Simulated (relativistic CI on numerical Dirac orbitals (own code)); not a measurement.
## What each ingredient does to the levels of Ac XLI

Base calculation: Dirac-Coulomb-Breit CI, KLI orbitals optimised for each configuration, model QED (radiative potential, 1s self-energy scaled to tabulated hydrogen-like ionisation energies), unscaled Slater integrals.

Configurations in the expansion (outside the closed core [Ar] 3d10): 4s²4p⁶4d¹⁰4f³, 4s²4p⁶4d⁹4f⁴, 4s²4p⁶4d¹⁰4f²5s, 4s²4p⁵4d¹⁰4f⁴, 4s²4p⁶4d¹⁰4f²5p, 4s²4p⁶4d¹⁰4f5s², 4s4p⁶4d¹⁰4f⁴, 4s²4p⁴4d¹⁰4f⁵, 4s²4p⁶4d¹⁰4f5s5p, 4s²4p⁶4d¹⁰4f²5d, 4s²4p⁶4d⁹4f³5s, 4s²4p⁶4d¹⁰4f5p², 4s²4p⁶4d¹⁰4f5s5d, 4s²4p⁶4d⁹4f²5s², 4s²4p⁶4d¹⁰4f²5f, 4s²4p⁶4d⁹4f³5p, 4s²4p⁶4d¹⁰4f5p5d, 4s²4p⁶4d¹⁰4f²5g, 4p⁶4d¹⁰4f⁵, 4s²4p⁶4d¹⁰4f²6s, 4s²4p⁶4d¹⁰4f5d², 4s²4p⁶4d¹⁰4f²6p, 4s²4p⁵4d¹⁰4f³5s, 4s²4p⁵4d¹⁰4f²5s², 4s²4p⁶4d¹⁰4f²6d, 4s²4p⁶4d¹⁰4f²6g, 4s²4p⁶4d¹⁰4f²7s, 4s4p⁶4d¹⁰4f²5s², 4p⁶4d¹⁰4f⁴5s. Levels of other configurations are missing.

Variants: (1) QED terms removed. Shifts of the energy above 4s²4p⁶4d¹⁰4f³ ⁴I°9/2, in cm⁻¹, for the lowest level and the first level of each name with at least 55 % of one term (blank where a level changes its place among those of its configuration and J or its character, or is not in the variant):

| Level | Base | Δ(1) |
| --- | --- | --- |
| 4s²4p⁶4d¹⁰4f³ ⁴I°9/2 | 0 | 0 |
| 4s²4p⁶4d¹⁰4f³ ⁴I°11/2 | 81059 | -321 |
| 4s²4p⁶4d¹⁰4f³ ⁴I°13/2 | 125112 | -379 |
| 4s²4p⁶4d¹⁰4f³ ⁴F°5/2 | 132826 | -314 |
| 4s²4p⁶4d¹⁰4f³ ⁴G°7/2 | 158423 | -340 |
| 4s²4p⁶4d¹⁰4f³ ⁴D°1/2 | 179244 | -318 |
| 4s²4p⁶4d¹⁰4f³ ²D°5/2 | 250825 | -640 |
| 4s²4p⁶4d¹⁰4f³ ⁴D°7/2 | 262676 | -495 |
| 4s²4p⁶4d¹⁰4f³ ²P°1/2 | 266712 | -635 |
| 4s²4p⁶4d¹⁰4f³ ²I°13/2 | 273119 | -637 |
| 4s²4p⁶4d¹⁰4f³ ²L°17/2 | 279619 | -643 |
| 4s²4p⁶4d¹⁰4f³ ²F°7/2 | 341867 | -678 |
| 4s²4p⁶4d⁹4f⁴ ⁶G3/2 | 2284769 | +620 |

At this charge energies of transitions that change n are usually good to better than 1 %, and those within a shell (Δn = 0) to a few per cent. Terms inside the open d or f shell come out 10 to 20 % too wide with unscaled integrals.

Ionisation energy from the two ground configurations alone: base 1813.77 eV. The NIST ASD value (theoretical) is 1820 eV.

LS names give the leading component of a level, which can be under half, so a name can repeat, a term be missing and a line seem to break the LS rules.

Of two timed runs behind this, the shorter took 15 s of wall time and the longer 17 s, on one thread (processor not recorded).
